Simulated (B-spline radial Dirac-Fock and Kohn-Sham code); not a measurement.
**Elastic scattering of 6.1 keV positrons by the free radium atom**

Level of theory: relativistic (Dirac) partial waves in the static field of the Dirac-Fock atom, without polarisation or absorption potentials; an atomic code on a B-spline grid.

```tsv
θ (°)	dσ/dΩ (a₀²/sr)
0	892
1	609
2	275
3	130
5	40.1
7	15.8
10	5.49
15	1.64
20	0.713
25	0.368
30	0.212
40	0.0895
50	0.0466
60	0.0276
70	0.0179
80	0.0124
90	0.00906
100	0.00693
110	0.00552
120	0.00456
130	0.00389
140	0.00343
150	0.00312
160	0.00291
170	0.00280
180	0.00276
```

The total elastic cross section is 5.82 a₀², the first transport cross section 0.165 a₀² and the second, weighted with (3/2) sin²θ, 0.339 a₀². The mean deflection is ⟨1 − cos θ⟩ = 0.0284, and 0.54 % of the collisions scatter beyond 90°.

Phase shifts modulo π (rad) for κ = −1 to −5: 1.163, -0.831, -0.012, 0.583, 1.025.

Values without a named source are computed, but for edge energies of neutral atoms, which are taken from tables.
